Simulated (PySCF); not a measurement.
Cost against size for one kind of job: GIAO PBE0/pcSseg-1 NMR shielding, non-relativistic, gas phase (PySCF 2.14.0, density-fitted response routines); work: shieldings, charges and field gradients. Hardware: Arm Neoverse N1, one thread, on a shared host. Times come from a shared host and carry two figures at best.

```csv
species (SMILES),atoms,electrons,basis functions,SCF cycles,wall time
C=C(C)[C@H](C)[S-],15,56,154,14,27 s
CO[Si](C)(C)[SiH3],18,66,176,12,?
C=C(CB(O)O)C(C)=O,18,68,198,15,62 s
CC(C)([SiH2]N)SCC#N,21,86,227,14,90 s
C=C(CBr)[Si@@H](C)[SiH2]C,21,106,239,12,1.8 min
C=CC[C@H](C)[SiH2][SiH2]Br,21,106,239,12,?
CO[SiH2]/C=C(/C[SiH3])[SiH2]Cl,22,104,246,14,1.7 min
C[SiH2]N[Si@](N)(S)N(C)C,24,98,249,14,?
```

Task: Estimate the withheld figures.

Result: `CO[Si](C)(C)[SiH3]`: 39 s; `C=CC[C@H](C)[SiH2][SiH2]Br`: 1.8 min; `C[SiH2]N[Si@](N)(S)N(C)C`: 2.1 min.

Task: Which species took longest, and how many times the shortest run?

Result: `C[SiH2]N[Si@](N)(S)N(C)C`, at 2.1 min: about 4.7 times the shortest (27 s).
